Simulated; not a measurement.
Values are calculated unless marked as measured or tabulated.
Task: These are the eigenvalues of the occupied orbitals of an atom or ion with whole-number occupations (hartree). Code: a radial shooting solver on a logarithmic mesh with Libxc functionals. Model: scalar-relativistic Kohn-Sham, PBE, spin-polarised, spherical densities, finite nucleus; Fermi nuclear charge, rms radius of each element as measured or else 0.836 A^(1/3) + 0.57 fm.

orbital  eigenvalue
1s down   -6242.733
1s up     -6242.732
2s up     -1243.090
2s down   -1243.087
2p up     -963.5743
2p down   -963.5711
3s up     -328.8802
3s down   -328.8791
3p up     -253.7385
3p down   -253.7374
3d up     -203.5090
3d down   -203.5067
4s up     -91.49930
4s down   -91.49651
4p up     -67.12932
4p down   -67.12683
4d up     -47.98989
4d down   -47.98687
4f up     -29.54058
4f down   -29.53774
5s up     -22.68508
5s down   -22.67812
5p up     -14.69932
5p down   -14.69346
5d up      -7.90446
5d down    -7.89881
6s up      -3.94320
6s down    -3.90964
6p up      -1.97833
6p down    -1.91217
5f up      -1.68362
5f down    -1.66748
7s up      -0.57693
6d up      -0.51145
7s down    -0.50489

Which element is it, and in what charge state? The configuration may be excited. Open shells, if any, are filled with parallel spins first.

Result: Z = 107, bohrium, charge +1: Bh+ in [Rn] 5f14 6d4 7s2. The list shows which subshells hold electrons but not how many an open one holds; the 1s level, -6242.7 hartree, gives Z - s = 111.7 by -(Z - s)^2/2, which with screening and relativity narrows Z to a few neighbours, and the depths of the outer levels then fix element, charge and occupations together.

Run time: the calculation behind this took 0.35 s of wall time on one thread (processor not recorded).
